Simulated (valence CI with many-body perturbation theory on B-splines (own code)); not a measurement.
Results of a calculation; reference values are marked as such.
# Cm XCII: magnetic and hyperfine properties of the levels

Method: configuration interaction combined with many-body perturbation theory (CI+MBPT): three valence electrons over a frozen Dirac-Fock core [He], radial functions for each j: 11 s, 11 p, 9 d, 7 f, 5 g, 2 h, 1 i, with the one-electron correlation potential Σ1, the two-electron term Σ2, the three-electron term Σ3, Breit, model QED; selected CI, second order for the rest (own B-spline code, finite nucleus).

No measured spectrum was set against this ion. As an estimate, large intervals hold to a few tenths of a per cent, small ones and those within an open d or f shell to about a per cent.

A/g_I is the dipole constant over the nuclear g factor μ/I (μ in nuclear magnetons, uniformly magnetised nucleus), B/Q the quadrupole constant per barn. Both hold the static response of the core; the bare values leave it out. Large factors of s and p1/2 electrons are usually good to 5 to 10 %; those of open d and f shells near neutrality can be off by tens of per cent, and small factors of p3/2, d and f electrons come from cancelling terms and can be off by a factor of two or in sign, in half-filled shells by more. B is blank for J = 1/2, where it vanishes, and for nearly pure S terms. Energies count from the lowest level.

Levels are named by their leading jj configuration (3d3/2^4 stands for four electrons in 3d with j = 3/2), which in mixed levels can hold well under half, so a name can repeat and another be missing. Letters in brackets count levels of one name in rising energy.

```
                     Level  E (× 10³ cm⁻¹)      g  A/g_I (MHz)  A/g_I bare  B/Q (MHz/b)  B/Q bare
        (2s^2 2p1/2) J=1/2            0.00  0.572     3.23e+07    3.22e+07                       
        (2s 2p1/2^2) J=1/2          3539.0  1.940     9.06e+07    8.98e+07                       
        (2s^2 2p3/2) J=3/2           40719  1.270      2020000     2060000      4240000   4250000
(2s 2p1/2 2p3/2) J=3/2 [a]           43224  1.583     2.00e+07    1.98e+07      3310000   3320000
    (2s 2p1/2 2p3/2) J=5/2           43566  1.264     2.59e+07    2.57e+07      3950000   3960000
(2s 2p1/2 2p3/2) J=3/2 [b]           44479  0.950      -104000       27000      1970000   1970000
    (2s 2p1/2 2p3/2) J=1/2           44490  1.276    -3.78e+07   -3.74e+07                       
     (2p1/2^2 2p3/2) J=3/2           48080  1.276      1910000     1990000      4150000   4160000
        (2s 2p3/2^2) J=5/2           84100  1.393     1.99e+07    1.98e+07       274000    274000
        (2s 2p3/2^2) J=1/2           85388  1.896     9.15e+07    9.07e+07                       
        (2s 2p3/2^2) J=3/2           85395  1.142    -1.59e+07   -1.57e+07      -222000   -222000
     (2p1/2 2p3/2^2) J=3/2           88186  1.410     -4190000    -4050000       110000    110000
     (2p1/2 2p3/2^2) J=5/2           88340  1.131      8040000     8080000        -8710     -8720
     (2p1/2 2p3/2^2) J=1/2           89056  0.571     3.25e+07    3.24e+07                       
           (2p3/2^3) J=3/2          129450  1.265      1950000     2030000     -4280000  -4290000
           (2s^2 3s) J=1/2          162460  1.963     2.70e+07    2.68e+07                       
        (2s^2 3p1/2) J=1/2          163570  0.635      9970000     9950000                       
   (2s 2p1/2 3s) J=1/2 [a]          164820  2.342     5.38e+07    5.32e+07                       
       (2s 2p1/2 3s) J=3/2          165100  1.487     5.03e+07    4.99e+07      -177000   -177000
   (2s 2p1/2 3s) J=1/2 [b]          165520  0.621     4.65e+07    4.63e+07                       
(2s 2p1/2 3p1/2) J=1/2 [a]          165750  0.226     -3700000    -3520000                       
    (2s 2p1/2 3p1/2) J=3/2          166010  1.041     4.47e+07    4.44e+07      -170000   -170000
(2s 2p1/2 3p1/2) J=1/2 [b]          166650  1.857     9.28e+07    9.20e+07                       
        (2p1/2^2 3s) J=1/2          168950  1.966     2.64e+07    2.62e+07                       
     (2p1/2^2 3p1/2) J=1/2          169780  0.626     1.01e+07    1.01e+07                       
        (2s^2 3p3/2) J=3/2          175600  1.306       629000      645000      1380000   1380000
        (2s^2 3d3/2) J=3/2          176220  0.772       396000      396000       269000    270000
(2s 2p1/2 3p3/2) J=3/2 [a]          177950  1.375      3770000     3750000      1360000   1360000
    (2s 2p1/2 3p3/2) J=5/2          178240  1.281     2.49e+07    2.47e+07      1190000   1190000
(2s 2p1/2 3p3/2) J=3/2 [b]          178320  1.220     1.39e+07    1.38e+07       418000    418000
    (2s 2p1/2 3p3/2) J=1/2          178350  1.343    -4.03e+07   -4.00e+07                       
(2s 2p1/2 3d3/2) J=3/2 [a]          178460  0.579     -6950000    -6850000       258000    259000
    (2s 2p1/2 3d3/2) J=5/2          178760  0.966     2.50e+07    2.48e+07       101000    102000
(2s 2p1/2 3d3/2) J=3/2 [b]          178920  1.098     2.41e+07    2.38e+07       187000    188000
    (2s 2p1/2 3d3/2) J=1/2          178970  0.452    -4.08e+07   -4.05e+07                       
        (2s^2 3d5/2) J=5/2          179110  1.176       451000      448000       293000    295000
(2s 2p1/2 3d5/2) J=5/2 [a]          181400  1.283      5240000     5170000       276000    277000
    (2s 2p1/2 3d5/2) J=7/2          181690  1.196     1.79e+07    1.77e+07        95100     96300
    (2s 2p1/2 3d5/2) J=3/2          181740  1.185    -1.66e+07   -1.65e+07       526000    527000
(2s 2p1/2 3d5/2) J=5/2 [b]          181810  1.070      2160000     2170000       352000    353000
```

The run behind this took 2.6 min on one thread of Arm Neoverse V1. The host was shared, so the time is rough.
